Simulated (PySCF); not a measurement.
Ac (actinium, neutral): B97-3 calculation

Configuration: [Rn] 6d1 7s2, 2D determinant. Calculation: PySCF 2.14, in cc-pwCVTZ-X2C (13s12p10d8f4g1h, 202 functions); scalar relativity by spin-free X2C-1e.

```
Total energy                                                  : -25707.80 hartree
One-electron energy                                           : -34945.67 hartree
Hartree (Coulomb) energy                                      : 9694.33 hartree
Exchange-correlation energy                                   : -456.47 hartree
⟨S²⟩                                                          : 0.8505
⟨L²⟩                                                          : 6.369
Sum of ⟨r⟩                                                    : 58.25 bohr
Sum of ⟨r²⟩                                                   : 111.7 bohr²
Traceless quadrupole moment −½Σ⟨3z² − r²⟩ along its main axis : 1.77 e·bohr²
Langevin diamagnetic susceptibility                           : -88.4 ×10⁻⁶ cm³/mol
Time after the integrals                                      : 46 s of wall time on 1 thread of Neoverse-V1 (shared host)
```

| shell | electrons | mean orbital energy (eV) | spread (eV) | rms radius, mean of both spins (bohr) |
| --- | --- | --- | --- | --- |
| 1s β | 1 | -106723.3 | 0 | 0.0161 |
| 1s α | 1 | -106723.3 | 0 | 0.0161 |
| 2s α | 1 | -19747.1 | 0 | 0.0650 |
| 2s β | 1 | -19747.1 | 0 | 0.0650 |
| 2p α | 3 | -16711.2 | 0.011 | 0.0608 |
| 2p β | 3 | -16711.1 | 0.025 | 0.0608 |
| 3s α | 1 | -4947.8 | 0 | 0.166 |
| 3s β | 1 | -4947.8 | 0 | 0.166 |
| 3p α | 3 | -4089.6 | 0.044 | 0.170 |
| 3p β | 3 | -4089.6 | 0.044 | 0.170 |
| 3d α | 5 | -3251.7 | 0.039 | 0.156 |
| 3d β | 5 | -3251.7 | 0.049 | 0.156 |
| 4s α | 1 | -1241.2 | 0 | 0.359 |
| 4s β | 1 | -1241.1 | 0 | 0.359 |
| 4p α | 3 | -957.22 | 0.077 | 0.385 |
| 4p β | 3 | -957.20 | 0.079 | 0.385 |
| 4d α | 5 | -642.07 | 0.069 | 0.405 |
| 4d β | 5 | -642.05 | 0.094 | 0.405 |
| 4f α | 7 | -309.42 | 0.076 | 0.411 |
| 4f β | 7 | -309.41 | 0.083 | 0.411 |
| 5s α | 1 | -270.17 | 0 | 0.757 |
| 5s β | 1 | -270.13 | 0 | 0.757 |
| 5p α | 3 | -183.10 | 0.099 | 0.851 |
| 5p β | 3 | -183.06 | 0.135 | 0.851 |
| 5d α | 5 | -83.555 | 0.113 | 1.03 |
| 5d β | 5 | -83.524 | 0.207 | 1.03 |
| 6s α | 1 | -43.221 | 0 | 1.70 |
| 6s β | 1 | -43.081 | 0 | 1.70 |
| 6p α | 3 | -22.067 | 0.057 | 2.09 |
| 6p β | 3 | -21.737 | 0.488 | 2.09 |
| 7s α | 1 | -4.389 | 0 | 4.69 |
| 7s β | 1 | -4.136 | 0 | 4.69 |
| 6d α | 1 | -3.362 | 0 | 3.76 |

Spin-orbit coupling, absent here, splits the open shell strongly. ⟨S²⟩ = 0.85 against 0.75 shows spin contamination.

Densities and radii are taken from the X2C orbitals without a picture-change correction, which distorts them close to the nucleus.
